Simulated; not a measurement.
All-electron atom: Hs+ in [Rn] 5f14 6d5 7s2. All-electron calculation, Dirac Kohn-Sham, XLYP, spin-unpolarised, spherical densities, finite nucleus; open shells fill j = l - 1/2 first; Fermi nuclear charge, rms radius 5.97 fm (estimated from 0.836 A^(1/3) + 0.57 fm). Program: a radial shooting solver on a logarithmic mesh with Libxc functionals.

Spin-orbit splittings of the eigenvalues, e(l+1/2) - e(l-1/2), with zeta = 2 splitting/(2l+1) and mean radii in bohr:

shell  occ.  splitting (eV)  zeta (eV)  <r> j=l-1/2  <r> j=l+1/2
2p        6            8835       5890      0.03386      0.04654
3p        6            2118       1412       0.1056       0.1282
3d       10           378.4      151.4       0.1095       0.1158
4p        6           594.2      396.1       0.2404       0.2822
4d       10           99.63      39.85       0.2741       0.2855
4f       14           28.84      8.241       0.2655       0.2708
5p        6           164.8      109.9       0.4980       0.5823
5d       10           23.78      9.511       0.6225       0.6491
5f       14           4.489      1.283       0.7936       0.8144
6p        6           30.49      20.33        1.113        1.362
6d        5           2.083     0.8330        1.901        2.049

Run time: the run behind this needed 0.23 s on one thread (processor not recorded).
